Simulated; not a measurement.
The numbers below are computed, except where a source is named.
The curium ion Cm42+, configuration [Kr] 4d10 4f8. Code: a radial shooting solver on a logarithmic mesh with Libxc functionals. Model: Dirac Kohn-Sham, PBE, spin-unpolarised, spherical densities, finite nucleus; open shells fill j = l - 1/2 first; Fermi nuclear charge, rms radius 5.8153 fm.

X-ray form factor f0, the Fourier transform of the density (f0(0) = 54):

| sin(theta)/lambda (1/angstrom) | f0 (electrons) |
|---|---|
| 0.05 | 53.942 |
| 0.1 | 53.767 |
| 0.15 | 53.478 |
| 0.2 | 53.078 |
| 0.25 | 52.569 |
| 0.3 | 51.957 |
| 0.4 | 50.448 |
| 0.5 | 48.602 |
| 0.6 | 46.483 |
| 0.8 | 41.705 |
| 1 | 36.659 |
| 1.25 | 30.681 |
| 1.5 | 25.613 |
| 2 | 18.802 |

Time and hardware: the calculation behind this took 0.1 s on one thread (processor not recorded).
